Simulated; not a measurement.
```yaml
crystal:
  periodic: [false, false, false]
  atoms:
    - {symbol: Fe, position_ang: [0.841658, -0.066819, -0.193818]}
    - {symbol: Br, position_ang: [1.303104, 0.120006, 2.192792]}
    - {symbol: Br, position_ang: [0.208790, -0.208352, -2.541139]}
    - {symbol: Br, position_ang: [3.147159, -0.299386, -0.694723]}
    - {symbol: O, position_ang: [-1.123498, 0.096222, 0.250282]}
    - {symbol: C, position_ang: [-2.159364, -0.773165, -0.282294]}
    - {symbol: C, position_ang: [-3.378617, -0.477600, 0.575778]}
    - {symbol: C, position_ang: [-3.181461, 1.003110, 0.907147]}
    - {symbol: C, position_ang: [-1.688895, 1.060892, 1.177304]}
    - {symbol: H, position_ang: [-1.791427, -1.807345, -0.227075]}
    - {symbol: H, position_ang: [-2.303627, -0.510170, -1.342624]}
    - {symbol: H, position_ang: [-4.318747, -0.689621, 0.044871]}
    - {symbol: H, position_ang: [-3.362663, -1.079894, 1.500370]}
    - {symbol: H, position_ang: [-3.447549, 1.629720, 0.038124]}
    - {symbol: H, position_ang: [-3.772469, 1.344445, 1.770775]}
    - {symbol: H, position_ang: [-1.213128, 2.031917, 0.982288]}
    - {symbol: H, position_ang: [-1.425480, 0.745406, 2.199899]}
    - {symbol: O, position_ang: [0.914333, 2.000308, -0.268659]}
    - {symbol: C, position_ang: [0.293731, 2.795936, -1.310585]}
    - {symbol: C, position_ang: [0.617023, 4.227262, -0.926362]}
    - {symbol: C, position_ang: [2.037075, 4.072105, -0.381891]}
    - {symbol: C, position_ang: [1.933748, 2.788036, 0.423036]}
    - {symbol: H, position_ang: [-0.776632, 2.541497, -1.335483]}
    - {symbol: H, position_ang: [0.734205, 2.517257, -2.281178]}
    - {symbol: H, position_ang: [0.541743, 4.912996, -1.783842]}
    - {symbol: H, position_ang: [-0.064437, 4.586551, -0.135399]}
    - {symbol: H, position_ang: [2.750557, 3.948668, -1.213766]}
    - {symbol: H, position_ang: [2.371296, 4.919968, 0.234652]}
    - {symbol: H, position_ang: [2.855009, 2.191198, 0.458578]}
    - {symbol: H, position_ang: [1.574866, 2.955490, 1.450711]}
    - {symbol: O, position_ang: [0.612176, -2.141045, -0.094414]}
    - {symbol: C, position_ang: [0.615502, -2.870516, 1.161426]}
    - {symbol: C, position_ang: [0.559668, -4.327805, 0.746489]}
    - {symbol: C, position_ang: [1.455468, -4.313887, -0.491817]}
    - {symbol: C, position_ang: [1.036499, -3.025778, -1.180742]}
    - {symbol: H, position_ang: [-0.237639, -2.513369, 1.757194]}
    - {symbol: H, position_ang: [1.542309, -2.631352, 1.708001]}
    - {symbol: H, position_ang: [0.914318, -4.998318, 1.544358]}
    - {symbol: H, position_ang: [-0.470530, -4.622778, 0.479355]}
    - {symbol: H, position_ang: [2.515510, -4.256981, -0.191674]}
    - {symbol: H, position_ang: [1.328402, -5.191290, -1.143613]}
    - {symbol: H, position_ang: [1.842047, -2.525021, -1.733642]}
    - {symbol: H, position_ang: [0.170006, -3.158478, -1.848655]}
basis:
  gaussian: {orbitals: cc-pVDZ, final_grid: {core_spheres: 1, valence_spheres: 1, degree: 5}}
magnetization: {spin_polarized: true, initial_magnetization: 1}
hamiltonian: {xc: {name: PBE}}
accuracy: high
scf: {omitted_lower_state_checks: [starts]}
output: {forces: true}
```

```sh
$ dft run in.yaml --threads 2 --pin off --events-out ev --progress --plain --max-ram 22528MiB --backend cuda --devices 0, --max-vram 18GiB
```

Shortened log:

```
Functional definition: PBE
11346 factors; integrals over basis functions are off by at most 2.0e-7 eV
mean field evaluation 1: about -263351.6125 eV, gradient 1.7e2 eV
mean field evaluation 2: about -262530.6599 eV, gradient 4.3e2 eV
mean field evaluation 4: about -263321.7744 eV, gradient 1.9e2 eV
mean field evaluation 8: about -263444.1232 eV, gradient 3.2e0 eV
mean field evaluation 16: about -263300.1851 eV, gradient 2.6e1 eV
mean field evaluation 32: about -263304.8584 eV, gradient 3.5e-6 eV
mean field -263304.85843364 eV, -9676.2750729932 hartree, gradient 2.3e-8 eV, S^2 2.698975; 0 other end points of the search recorded, 0 dependent functions left out
reference -263304.85846357 eV, -9676.2750740931 hartree; 126, 125 occupied and 328, 329 virtual orbitals, 11346 factors
Total energy: -263304.85846357 eV, -9676.2750740931 hartree
Atom 0 force    12.156316    -4.227547    -1.850445 eV/Å
Atom 1 force     0.029081    -0.678483    -5.798088 eV/Å
Atom 2 force     2.866164     0.220207     5.114309 eV/Å
Atom 3 force    -4.687964     2.930234     1.167260 eV/Å
Atom 4 force   -20.523741     0.722205     4.043246 eV/Å
Atom 5 force    -5.873550     3.247046     6.591034 eV/Å
Atom 6 force     9.194770     6.493894    -3.384244 eV/Å
Atom 7 force     9.234646    -7.310390    -1.864129 eV/Å
Atom 8 force    -9.440955    -1.576309    -3.827576 eV/Å
Atom 9 force     0.326556     4.659849     0.157938 eV/Å
Atom 10 force     1.834562     0.150268     3.584184 eV/Å
Atom 11 force     3.781868     0.925566     1.919765 eV/Å
Atom 12 force     0.269860     2.714749    -3.057960 eV/Å
Atom 13 force     1.516237    -3.242587     3.454918 eV/Å
Atom 14 force     1.798943    -0.832559    -2.128927 eV/Å
Atom 15 force    -0.061831    -5.145510    -0.423668 eV/Å
Atom 16 force     0.304406     0.220730    -4.397078 eV/Å
Atom 17 force     1.189780    15.058528     0.779412 eV/Å
Atom 18 force     3.224925     9.026469     2.720075 eV/Å
Atom 19 force     6.564889    -8.476499     1.128471 eV/Å
Atom 20 force    -7.993715    -7.924914     0.706382 eV/Å
Atom 21 force    -0.865052     7.030431    -6.043601 eV/Å
Atom 22 force     3.773788    -1.049842     1.609201 eV/Å
Atom 23 force    -1.439978     0.132682     2.787730 eV/Å
Atom 24 force     0.810745    -3.798677     3.771268 eV/Å
Atom 25 force     1.853828    -0.928202    -2.147009 eV/Å
Atom 26 force    -3.645965    -0.126413     3.417138 eV/Å
Atom 27 force    -1.237096    -3.184236    -2.010287 eV/Å
Atom 28 force    -4.733407     0.890202    -1.179859 eV/Å
Atom 29 force     0.716901    -1.553769    -5.051567 eV/Å
Atom 30 force     3.505111   -12.138580    -2.632390 eV/Å
Atom 31 force     0.062727    -8.649254    -1.248854 eV/Å
Atom 32 force     4.593489     7.895795    -5.457659 eV/Å
Atom 33 force    -7.296606     7.814856     2.947769 eV/Å
Atom 34 force     0.342893    -7.307943     5.568926 eV/Å
Atom 35 force     2.662533    -0.590523    -3.128305 eV/Å
Atom 36 force    -3.251048    -0.353278    -2.444193 eV/Å
Atom 37 force    -1.133093     3.413339    -3.309032 eV/Å
Atom 38 force     3.406953     0.661287     1.151208 eV/Å
Atom 39 force    -4.609502     0.151094    -1.067615 eV/Å
Atom 40 force     0.064659     4.289278     3.020765 eV/Å
Atom 41 force    -2.777431    -0.808462     2.992599 eV/Å
Atom 42 force     3.484303     1.255267     3.818888 eV/Å
Dipole moment:    -0.578654     0.099495     0.160924 e Å
Checks for a lower state left out: starts
```

(1) What is wrong with this run?

Results:

(1) The integration grid is far too coarse. The calculation finished and met its thresholds. The result belongs to that input, not to the species as meant. The charge 0 doublet is spin-contaminated (final ⟨S²⟩ up to 2.70, 0.75 for a pure state).

Cost: the calculation behind this (43 atoms in its input) took 38 s of wall time on one NVIDIA H100 GPU, with 2 threads of AMD EPYC 7R13. The host and GPU were shared with other jobs. The program was a development build.
